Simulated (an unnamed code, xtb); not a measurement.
One start relaxed at several levels (xtb for GFN2-xTB, else the unnamed code in def2-TZVPD; the unnamed code runs restricted): [tetrafluoroborate]− (intended: SMILES F[B-](F)(F)F), every atom displaced at random, sigma 0.30 A.

```xyz
5

F     -1.2660    -0.1948    -1.0800
B      0.0594     0.1612    -0.3136
F      0.4202    -1.1130     0.1320
F      1.2613     0.9910     0.1136
F     -0.4747     0.1556     1.1480
```
Charge -1, spin multiplicity 1.

Bonds are judged by distance (1.2 times the sum of covalent radii, 1.32 for bridging hydrogen, 1.5 where pieces are held stiffly; atoms across a flat four-ring of two O, N, S or halogen bridges, and doubly bridged s-block atoms, are not joined).

| level | first stationary point | lowering from it (kcal/mol) | final structure | point group | B–F bonds (Å) | lowest mode (cm⁻¹) | rough cost (core-s, shared machine) |
|---|---|---|---|---|---|---|---|
| GFN2-xTB | minimum | 0.0 | same bonds | Td | 1.390 | 308 | - |
| PBE | minimum | 0.0 | same bonds | Td | 1.423 | 328 | 60 |
| PBE0 | minimum | 0.0 | same bonds | Td | 1.406 | 343 | 100 |
